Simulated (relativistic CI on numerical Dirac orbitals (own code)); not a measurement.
Level scheme of Mc LXII

These numbers are calculated, not measured: Dirac-Coulomb-Breit CI, orbitals from a KLI potential per configuration, model QED, unscaled Slater integrals (own radial code, finite nucleus).

CI space (outside the closed core [Ar] 3d10 4d10): 4s2.4p6.4f8, 4s2.4p6.4f7.5s, 4s2.4p5.4f9, 4s.4p6.4f9, 4p6.4f9.5s. Levels of other configurations are missing.

The lowest level is 4s2.4p6.4f8 3H_6, with 27 % of that term; Hund's rules for 4s2.4p6.4f8 give 7F with J = 6, of which the calculation keeps J, while another term leads.

```tsv
No.	Configuration	Term	J	E (cm⁻¹)	%	Next component (%)	jj configuration (%)
1	4s2.4p6.4f8	3H	6	0	27	27 5G	4f7/2^2 (97)
2	4s2.4p6.4f8	3F	4	17060	27	16 5D	4f7/2^2 (97)
3	4s2.4p6.4f8	3P	2	81559	23	21 3D	4f7/2^2 (94)
4	4s2.4p6.4f8	3P	0	184775	51	25 5D	4f7/2^2 (86)
5	4s2.4p6.4f8	5G	5	330385	30	28 7F	4f5/2^5 4f7/2^3 (96)
6	4s2.4p6.4f8	7F	6	331732	31	21 3K	4f5/2^5 4f7/2^3 (94)
7	4s2.4p6.4f8	5F	3	350096	21	21 5D	4f5/2^5 4f7/2^3 (96)
8	4s2.4p6.4f8	5D	4	371316	30	25 3H	4f5/2^5 4f7/2^3 (96)
9	4s2.4p6.4f8	3M	10	372484	41	25 5L	4f5/2^5 4f7/2^3 (99)
10	4s2.4p6.4f8	3I	7	383446	29	23 3K	4f5/2^5 4f7/2^3 (99)
11	4s2.4p6.4f8	5D	1	390691	37	19 7F	4f5/2^5 4f7/2^3 (94)
12	4s2.4p6.4f8	3K	8	404504	36	18 5I	4f5/2^5 4f7/2^3 (98)
13	4s2.4p6.4f8	3G	5	412268	26	17 3H	4f5/2^5 4f7/2^3 (98)
14	4s2.4p6.4f8	3L	9	414543	34	22 5K	4f5/2^5 4f7/2^3 (98)
15	4s2.4p6.4f8	3H	6	426904	32	22 3I	4f5/2^5 4f7/2^3 (98)
16	4s2.4p6.4f8	3H	5	429242	26	22 3G	4f5/2^5 4f7/2^3 (99)
17	4s2.4p6.4f8	3F	3	432321	21	18 3G	4f5/2^5 4f7/2^3 (97)
18	4s2.4p6.4f8	3I	7	443883	31	20 3K	4f5/2^5 4f7/2^3 (99)
19	4s2.4p6.4f8	3F	2	449185	38	19 5G	4f5/2^5 4f7/2^3 (95)
20	4s2.4p6.4f8	3P	2	475673	29	18 5P	4f5/2^5 4f7/2^3 (93)
21	4s2.4p6.4f8	5D	3	484600	24	20 3F	4f5/2^5 4f7/2^3 (96)
22	4s2.4p6.4f8	3H	4	486758	22	19 3F	4f5/2^5 4f7/2^3 (96)
23	4s2.4p6.4f8	3H	6	488370	28	20 5H	4f5/2^5 4f7/2^3 (95)
24	4s2.4p6.4f8	3K	8	493331	35	20 3L	4f5/2^5 4f7/2^3 (97)
25	4s2.4p6.4f8	3F	4	495280	22	18 1G	4f5/2^5 4f7/2^3 (93)
26	4s2.4p6.4f8	3F	2	503203	32	14 3P	4f5/2^5 4f7/2^3 (93)
27	4s2.4p6.4f8	3P	0	512242	45	27 5D	4f5/2^5 4f7/2^3 (80)
28	4s2.4p6.4f8	3H	5	520060	22	20 3G	4f5/2^5 4f7/2^3 (95)
29	4s2.4p6.4f8	3I	7	533990	33	21 3K	4f5/2^5 4f7/2^3 (98)
30	4s2.4p6.4f8	3D	1	540740	32	29 3P	4f5/2^5 4f7/2^3 (95)
31	4s2.4p6.4f8	3F	3	562275	34	19 1F	4f5/2^5 4f7/2^3 (95)
32	4s2.4p6.4f8	3D	1	587894	47	23 5D	4f5/2^5 4f7/2^3 (94)
33	4s2.4p6.4f8	3I	6	592770	24	22 1I	4f5/2^5 4f7/2^3 (90)
34	4s2.4p6.4f8	3H	4	605243	28	26 3G	4f5/2^5 4f7/2^3 (93)
35	4s2.4p6.4f8	3F	2	635144	32	23 3D	4f5/2^5 4f7/2^3 (89)
36	4s2.4p6.4f8	3G	4	635866	34	19 1G	4f5/2^5 4f7/2^3 (92)
37	4s2.4p6.4f8	3G	3	645371	29	27 3F	4f5/2^5 4f7/2^3 (91)
38	4s2.4p6.4f8	3H	5	654383	29	20 1H	4f5/2^5 4f7/2^3 (91)
39	4s2.4p6.4f8	7F	4	685030	43	14 5G	4f5/2^4 4f7/2^4 (95)
40	4s2.4p6.4f8	7F	6	698436	32	22 3H	4f5/2^4 4f7/2^4 (95)
41	4s2.4p6.4f8	7F	2	705255	41	20 3P	4f5/2^4 4f7/2^4 (94)
42	4s2.4p6.4f8	7F	5	707053	41	16 3G	4f5/2^4 4f7/2^4 (91)
43	4s2.4p6.4f8	7F	0	723434	43	24 5D	4f5/2^4 4f7/2^4 (94)
44	4s2.4p6.4f8	5L	10	730940	44	29 3O	4f5/2^4 4f7/2^4 (99)
45	4s2.4p6.4f8	5H	7	731434	42	29 5L	4f5/2^4 4f7/2^4 (99)
```

Energies count from the lowest computed level. Filled j subshells are mostly left out of the jj labels.

The mean weight of the leading LS term, summed over parents, in these 45 levels is 32 %, and that of the leading jj configuration (from the same eigenvectors) 95 %, so jj coupling describes them better and the LS labels are nominal.

At this charge energies of transitions that change n are usually good to better than 1 %, and those within a shell (Δn = 0) to a few per cent.

LS names give the leading component of a level, which can be under half, so a name can repeat, a term be missing and a line seem to break the LS rules.

Run time: the calculation behind this took 1.3 s of wall time on one thread (processor not recorded).
